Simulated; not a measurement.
An input meant for Ag₁₃C₄O₄⁻ (started as a model of: Ag13(CO)4) (charge -1, singlet).

```yaml
crystal:
  periodic: [false, false, false]
  atoms:
    - {symbol: Ag, position_ang: [0.153343, 0.050859, -0.036342]}
    - {symbol: Ag, position_ang: [2.211405, 0.058925, -1.406156]}
    - {symbol: Ag, position_ang: [2.199356, -0.078751, 1.541881]}
    - {symbol: Ag, position_ang: [-2.280496, -0.010955, -1.565952]}
    - {symbol: Ag, position_ang: [-2.354303, 0.078051, 1.684208]}
    - {symbol: Ag, position_ang: [-1.622576, 2.303293, -0.065790]}
    - {symbol: Ag, position_ang: [1.698320, 2.443107, 0.169248]}
    - {symbol: Ag, position_ang: [-1.534517, -2.253402, -0.091073]}
    - {symbol: Ag, position_ang: [1.784268, -2.444863, -0.169302]}
    - {symbol: Ag, position_ang: [-0.053658, -1.445284, 2.295650]}
    - {symbol: Ag, position_ang: [-0.023028, 1.468608, 2.343565]}
    - {symbol: Ag, position_ang: [-0.116155, -1.448251, -2.409560]}
    - {symbol: Ag, position_ang: [-0.023360, 1.468860, -2.354627]}
    - {symbol: C, position_ang: [3.804549, 0.031849, -2.935435]}
    - {symbol: O, position_ang: [4.744477, 0.035628, -3.632675]}
    - {symbol: C, position_ang: [3.879084, -0.073939, 2.857440]}
    - {symbol: O, position_ang: [4.800191, -0.091156, 3.649490]}
    - {symbol: C, position_ang: [-3.667049, 0.067121, -2.684794]}
    - {symbol: O, position_ang: [-4.781289, -0.044704, -3.534768]}
    - {symbol: C, position_ang: [-3.733887, -0.124370, 2.905836]}
    - {symbol: O, position_ang: [-4.485713, -0.002786, 3.509795]}
basis:
  gaussian: {orbitals: def2-SVP, fitting: {mean_field: def2-universal-jkfit}, final_grid: {core_spheres: 8, valence_spheres: 7, degree: 23}}
total_charge: -1
hamiltonian: {xc: {name: PBE0}, dispersion: d4}
scf: {omitted_lower_state_checks: [starts]}
relax: {f_tol: 0.0001, max_steps: 2}
output: {forces: true}
```

```sh
$ dft run in.yaml --threads 2 --pin off --events-out ev --progress --plain --max-ram 32768MiB --backend cuda --devices 0, --max-vram 18GiB
```

Shortened log:

```
Functional definition: PBE0
3923 factors; integrals over basis functions are off by at most 9.3e-2 eV
mean field evaluation 1: about -64288.8601 eV, gradient 8.1e1 eV
mean field evaluation 2: about -64190.2305 eV, gradient 2.1e2 eV
mean field evaluation 4: about -64298.9712 eV, gradient 3.6e1 eV
mean field evaluation 8: about -64302.7862 eV, gradient 2.7e0 eV
mean field evaluation 16: about -64302.8023 eV, gradient 5.9e-3 eV
mean field -64302.80231731 eV, -2363.0843991562 hartree, gradient 4.6e-5 eV, S^2 0.000000; 0 other end points of the search recorded, 0 dependent functions left out
reference -64302.80238407 eV, -2363.0844016096 hartree; 152, 152 occupied and 363, 363 virtual orbitals, 3923 factors
relax step   1: F+E_penalty+E_count = -64305.22330121 eV  Δ(F+E_penalty+E_count) = +0.000e0 eV  max|allowed force component| = 2.861e1 eV/Å  Δτ_max = 0.0000 Å  (49 SCF iters, accepted)
3923 factors; integrals over basis functions are off by at most 9.0e-2 eV
mean field evaluation 32: about -64305.4925 eV, gradient 7.8e1 eV
mean field -64308.63901536 eV, -2363.2988938533 hartree, gradient 2.9e-5 eV, S^2 0.000000; 0 other end points of the search recorded, 0 dependent functions left out
reference -64308.63908307 eV, -2363.2988963415 hartree; 152, 152 occupied and 363, 363 virtual orbitals, 3923 factors
relax step   2: F+E_penalty+E_count = -64311.06005251 eV  Δ(F+E_penalty+E_count) = -5.837e0 eV  max|allowed force component| = 6.505e0 eV/Å  Δτ_max = 0.1943 Å  (51 SCF iters, accepted)
Error: geometry relaxation did not converge after 2 steps: max|allowed force component| = 6.50e0 eV/Å (threshold 1.0e-4). Raise `relax.max_steps` over both its present limit and 2, loosen `relax.f_tol`, or start from a geometry closer to equilibrium. Where this run's directory can be resumed (`checkpoint.write`), a resume goes on for up to `relax.max_steps` more
```

What is wrong with this run?

The relaxation is allowed too few steps for its threshold. The SCF steps converged, but the relaxation ran out of steps.

Timing: the run behind this (21 atoms in its input) lasted 14 s of wall time on one NVIDIA H100 GPU, with 2 threads of AMD EPYC 7R13. The host and GPU were shared, and the program was a development build.
